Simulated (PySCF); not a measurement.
Telling isomers of C6H10N2 apart by NMR

Method: shielding tensors at PBE0/pcSseg-1 (GIAO), geometry: GFN2-xTB, in PySCF (non-relativistic Hamiltonian, no solvent model, one conformer, fast rotation and ring inversion assumed for equivalent nuclei).

Scale: $^{1}$H (σ = 31.72 ppm) and $^{13}$C (σ = 186.93 ppm) against TMS (reference shieldings calculated alike). Where no couplings were computed, multiplicities follow the n + 1 count of equivalent neighbours, and m marks all less simple cases (inequivalent or close neighbours, rings, F or P nearby). Shifts are as computed. Against solution values, carbons near 30 ppm lie about +3 ppm off and those near 130 ppm about +5 ppm. Of 1211 compounds with measured shifts, 218 miss one by over three times the rms of a fit or turn the order of signals round; such compounds aren't used in these exercises. OH and NH positions are gas-phase values without hydrogen bonding to other molecules.

(1) Tabulate the signals of `CC(C)n1ccnc1`, `CNc1ccn(C)c1`, `N#CC1CCNCC1`, `CCc1[nH]ncc1C`, `Cc1n[nH]c(C)c1C` and their relative energies.

(2) What is the quickest way to tell N#CC1CCNCC1 from Cc1n[nH]c(C)c1C?

(3) What is the quickest way to tell CNc1ccn(C)c1 from N#CC1CCNCC1?

(4) What is the quickest way to tell CC(C)n1ccnc1 from CCc1[nH]ncc1C?

## Answers

(1) 
| SMILES | carbon types | δC | δH | E rel. (kcal/mol) |
| --- | --- | --- | --- | --- |
| CC(C)n1ccnc1 | 4×CH 2×CH3 | 138.4, 137.3, 117.5, 51.0, 27.1 | 7.33 (m, 1H), 7.22 (m, 1H), 6.92 (m, 1H), 4.09 (sept, 1H), 1.48 (d, 6H) | 0.0 |
| CNc1ccn(C)c1 | 1×C 3×CH 2×CH3 | 145.5, 123.5, 103.1, 101.9, 37.2, 35.0 | 6.20 (m, 1H), 5.91 (m, 1H), 5.66 (m, 1H), 3.64 (s, 3H), 2.78 (s, 3H), 2.23 (br s, 1H) | 14.9 |
| N#CC1CCNCC1 | 1×C 1×CH 4×CH2 | 126.9, 50.3, 36.1, 27.3 | 3.23 (m, 2H), 2.60 (m, 2H), 2.21 (m, 1H), 1.82 (m, 2H), 1.25 (m, 2H), 0.03 (br s, 1H) | 11.2 |
| CCc1[nH]ncc1C | 2×C 1×CH 1×CH2 2×CH3 | 144.5, 144.5, 116.6, 22.6, 18.3, 10.3 | 9.06 (br s, 1H), 7.39 (s, 1H), 2.66 (q, 2H), 2.21 (s, 3H), 1.15 (t, 3H) | 5.5 |
| Cc1n[nH]c(C)c1C | 3×C 3×CH3 | 152.0, 137.8, 115.5, 14.8, 12.2, 9.8 | 8.72 (br s, 1H), 2.32 (s, 3H), 2.30 (s, 3H), 2.09 (s, 3H) | 0.8 |

Energies are electronic energies at PBE0/pcSseg-1 on these geometries, without zero-point or thermal terms, each for the one conformer computed, which needn't be the lowest.

(2) Count the carbon signals: 4 against 6. The first has an sp3 CH2 bonded to N at 50.3 ppm, the second a methyl carbon on an aromatic ring (CH3) at 14.8 ppm. Their most deshielded carbons lie at 126.9 and 152.0 ppm. In the proton spectra the most deshielded non-exchanging signals are 3.23 (m, 2H) and 2.32 (s, 3H).

(3) Count the carbon signals: 6 against 4. The first has an aromatic CH next to a ring nitrogen at 123.5 ppm, the second an sp3 CH2 bonded to N at 50.3 ppm. Their most deshielded carbons lie at 145.5 and 126.9 ppm. In the proton spectra the most deshielded non-exchanging signals are 6.20 (m, 1H) and 3.23 (m, 2H).

(4) Count the carbon signals: 5 against 6. The first has an sp3 CH bonded to N at 51.0 ppm, the second a substituted aromatic carbon next to a ring nitrogen (C) at 144.5 ppm. Their most deshielded carbons lie at 138.4 and 144.5 ppm.

Run times: 5 timed runs behind this (PBE0/pcSseg-1 NMR shielding; inputs of 18 atoms) needed 25 to 66 s of wall time each (median 42 s), on one thread of various Arm Neoverse and Intel Xeon processors (where recorded). Some hosts were shared with other jobs, which can slow a run.
